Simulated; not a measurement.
Reactions of ClH3SeSi (`Cl[SiH2][SeH]`).

Isolated molecules relaxed with PBE0-D4/def2-TZVP; ΔE leaves out vibrations. CBS: MP2 limit from def2 TZ/QZ plus the TZ coupled-cluster correction, frozen cores. This one scheme is used for every species, atoms too. Functionals use def2-TZVPP. Open shells (•) are unrestricted, without spin–orbit coupling. Spin–orbit coupling would lower the free atoms: a little for F. Bonds to Ge, Se are less sure, by a few kJ/mol each and by 10 to 20 or more in all where they break to atoms, as the def2 sets lack core-valence functions. Scalar relativity is left out up to krypton. Each species was taken in one conformer, which may not be the lowest.

```tsv
reaction	ωB97X-V (kcal/mol)
`Cl[SiH2][SeH]` + H₂ → `[SiH3][SeH]` + HCl	16.9
`Cl[SiH2][SeH]` + `[CH3][AlH][NH]C[SiH3]` → `[SiH3]C[SeH]` + `[CH3][AlH][NH][SiH2]Cl`	-14.0
`Cl[SiH2][SeH]` + `C[SiH]1CO1` → `C[Si]1([SeH])CO1` + `[SiH3]Cl`	-3.5
`Cl[SiH2][SeH]` + `P[SeH]` → `P[Se][SiH2][SeH]` + HCl	6.9
`Cl[SiH2][SeH]` + F• → `Cl[SiH][SeH]`• + H–F	-44.6
`Cl[SiH2][SeH]` + `C=C[SiH](N)Cl` → `C=C[SiH](Cl)N[SiH2]Cl` + H₂Se	-2.3
`Cl[SiH2][SeH]` + H₂S → `S[SiH2][SeH]` + HCl	8.3
`Cl[SiH2][SeH]` + `[SH][GeH3]` → `Cl[SiH2][S][GeH3]` + H₂Se	-1.6
`Cl[SiH2][SeH]` + `CO[SiH](F)S` → `CO[SiH](F)S[SiH2]Cl` + H₂Se	-2.8
```

(1) Give the CCSD(T)/CBS values in the same order. (Best estimate.)

Largest T1 diagnostic: 0.013, for `C[SiH]1CO1`.

## Answers

(1) The program gave: 17.6, -15.1, -3.6, 5.3, -48.4, -1.8, 7.9, -1.7, -2.6 kcal/mol.

Wall times of runs on species here (2 to 15 atoms): PBE0-D4/def2-TZVPP single point (23 runs), 0.05 to 19 s each on 2 to 4 threads, plus one NVIDIA H100 GPU for 2 of the runs; PBE0-D4/def2-TZVP vibrational analysis (19 runs), 0.15 s to 7.7 min each on 2 to 4 threads. They ran on various AMD EPYC, Arm Neoverse and Intel Xeon processors (where recorded). Some hosts and some GPUs were shared with other jobs. The program was a development build.
